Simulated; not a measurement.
Correlation energies from several functionals, in hartree. Species: Ru34+ [Ne]; Fr [Rn] 7s1; Cn [Rn] 5f14 6d10 7s2. Calculated with a radial shooting solver on a logarithmic mesh with Libxc functionals: non-relativistic Kohn-Sham, LDA (Slater exchange, Perdew-Wang correlation), spin-polarised, spherical densities, point nucleus. Every spin shell is full or empty, so the densities are truly spherical. Functionals are evaluated on that one density, not self-consistently.

functional     Ru34+       Fr       Cn
PW92         -1.2621  -9.0785  -12.205
VWN5         -1.2664  -9.1144  -12.251
PZ           -1.2664  -9.0891  -12.223
Wigner      -0.55673  -4.6672  -6.0873
Chachiyo     -1.2541  -8.9818  -12.085
PBE         -0.44156  -5.3673  -7.4196
PBEsol      -0.52936  -6.0037  -8.2423
LYP         -0.48847  -4.7048  -6.2583
PW91        -0.53721  -5.7549  -7.9240
TPSS        -0.44553  -5.3633  -7.4146
revTPSS     -0.45127  -5.4090  -7.4666
r2SCAN      -0.43706  -5.4215  -7.4781
Tao-Mo      -0.40660  -5.2483  -7.2912

Cost: 3 timed runs behind this took 0.09 to 0.34 s of wall time each, on one thread (processor not recorded).
